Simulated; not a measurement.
# Ligand exchange: C2H7NSi + C4H8O → C2H6OSi + C4H9N

Species: C2H7NSi `C=C[SiH2]N`, singlet; C4H8O (cyclobutanol) `OC1CCC1`, singlet; C2H6OSi `C=C[SiH2]O`, singlet; C4H9N (cyclobutylamine) `NC1CCC1`, singlet. The partners trade NH2 for OH: Si–NH2 and C–OH bonds give way to Si–OH and C–NH2.

Shapes, held fixed at every level: PBE0-D4/def2-TZVP. Flexible molecules stand in one conformer, not always the lowest. Programs: an electronic-structure code. The zero-point and thermal change to 298 K, harmonic and unscaled (PBE0-D4/def2-TZVP), is +1.9 kJ/mol.

```tsv
level	kind	ΔH(298 K) (kJ/mol)	less CCSD(T)/CBS estimate	core time (sum over the molecules)
r2SCAN-D4/def2-TZVPP	meta-GGA	-43.3	+3.4	80 s
B3LYP-D4/def2-TZVPP	global hybrid	-43.6	+3.1	71 s
PBE0-D4/def2-TZVPP	global hybrid	-42.2	+4.5	44 s
r2SCAN0-D4/def2-TZVPP	global hybrid	-44.1	+2.6	75 s
B2PLYP/def2-TZVPP	double hybrid	-45.7	+1.0	84 s
CCSD(T)/def2-SVP	coupled cluster or CI	-43.9	+2.8	76 s
CCSD/def2-TZVPP	coupled cluster or CI	-47.2	-0.5	–
CCSD(T)/CBS estimate	coupled cluster or CI	-46.7	0.0	44 min
```

The highest level, CCSD(T)/CBS estimate, gives ΔH(298 K) = -46.7 kJ/mol; the levels span -47.2 to -42.2. The column of differences is taken from that level and isn't an error. No measured value is set beside it here. The CBS estimate extrapolates MP2 from def2-TZVPP and def2-QZVPP and adds CCSD(T) − MP2 in the triple-zeta set, cores frozen. Core time is wall time times threads, on shared x86 and Arm servers, and rough.

Timing: 32 of the runs behind this (inputs of 10 to 14 atoms) took 2.2 s to 5.3 min of wall time each (median 8.3 s), on 2 to 4 threads of Arm Neoverse V1 or Arm Neoverse V2 (where recorded). For example: PBE0-D4/def2-TZVPP single point (4 runs), 2.2 to 6.5 s each; PBE0-D4/def2-TZVP vibrational analysis (4 runs), 2.2 to 5.3 min each. This isn't a like-for-like benchmark. Some hosts were shared, and the program was a development build.
